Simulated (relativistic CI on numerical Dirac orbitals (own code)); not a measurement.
# Fl89+: sensitivity of the levels to the model

Base calculation: Dirac-Coulomb-Breit CI, separate exchange-only KLI orbitals for each configuration, a model potential for QED, unscaled Slater integrals.

CI space (outside the closed core [Ne]): 3s²3p⁶3d⁷, 3s²3p⁵3d⁸, 3s²3p⁴3d⁹, 3s3p⁶3d⁸, 3p⁶3d⁹, 3s²3p⁶3d⁶4s, 3s3p⁵3d⁹, 3s²3p⁶3d⁶4p, 3s²3p⁶3d⁶4d, 3s²3p⁴3d⁸4s, 3s²3p⁵3d⁷4s, 3s²3p⁶3d⁶4f, 3s²3p⁶3d⁵4s², 3s²3p⁴3d⁸4p, 3s²3p⁵3d⁷4p, 3s²3p⁶3d⁵4s4p, 3s²3p⁴3d⁸4d, 3s²3p⁶3d⁵4s4d, 3s²3p⁶3d⁶5s, 3s²3p⁶3d⁵4p², 3s²3p⁵3d⁶4s², 3s3p⁵3d⁸4s, 3s²3p⁵3d⁷4d, 3s²3p⁵3d⁷4f, 3s²3p⁶3d⁶5p, 3s3p⁶3d⁷4s, 3s²3p⁶3d⁶5d, 3s²3p⁶3d⁶5f, 3s3p⁵3d⁸4d, 3s3p⁶3d⁷4p, 3p⁶3d⁸4s, 3s²3p⁵3d⁷5s, 3p⁶3d⁸4p, 3p⁶3d⁷4s². Levels of other configurations are missing.

Variants: (1) one mean potential for all configurations. Shifts of the energy above 3s²3p⁶3d⁷ ⁴F9/2, in eV, for the lowest level and the first level of each name with at least 55 % of one term (blank where a level changes its place among those of its configuration and J or its character, or is not in the variant):

```
            Level     Base   Δ(1)
  3s²3p⁶3d⁷ ⁴F9/2     0.00   0.00
  3s²3p⁶3d⁷ ⁴F7/2   524.30  -0.01
 3s²3p⁶3d⁷ ²H11/2   544.78  -0.01
  3s²3p⁶3d⁷ ²F7/2   562.44  -0.01
  3s²3p⁶3d⁷ ²F5/2   568.96  -0.01
  3s²3p⁶3d⁷ ²D3/2   604.81  -0.01
  3s²3p⁶3d⁷ ⁴F5/2  1059.58  -0.02
3s²3p⁵3d⁸ ⁴G°11/2  1143.22  -1.23
 3s²3p⁵3d⁸ ⁴F°9/2  1175.32  -1.23
 3s²3p⁵3d⁸ ²P°1/2  1199.61  -1.23
 3s²3p⁵3d⁸ ²P°3/2  1227.44  -1.23
 3s²3p⁵3d⁸ ⁴G°9/2  1679.22  -1.23
3s²3p⁵3d⁸ ²H°11/2  1710.41  -1.23
 3s²3p⁵3d⁸ ²G°9/2  1747.77  -1.23
 3s²3p⁵3d⁸ ²F°5/2  1772.06  -1.23
 3s²3p⁵3d⁸ ⁴D°1/2  2254.08  -1.23
  3s²3p⁴3d⁹ ⁴F9/2  2350.31  -2.33
  3s²3p⁴3d⁹ ²P1/2  2369.63  -2.32
  3s²3p⁴3d⁹ ²D5/2  2402.49  -2.31
  3s²3p⁴3d⁹ ⁴P1/2  2916.70  -2.33
  3s²3p⁴3d⁹ ²D3/2  2953.94  -2.32
```

At this charge energies of transitions that change n are usually good to better than 1 %, and those within a shell (Δn = 0) to a few per cent.

Ionisation energy from the two ground configurations alone: base 13503.9 eV.

LS names give the leading component of a level, which can be under half, so a name can repeat, a term be missing and a line seem to break the LS rules.

Timing: of two timed runs behind this, the shorter took 16 s of wall time and the longer 17 s, on one thread (processor not recorded).
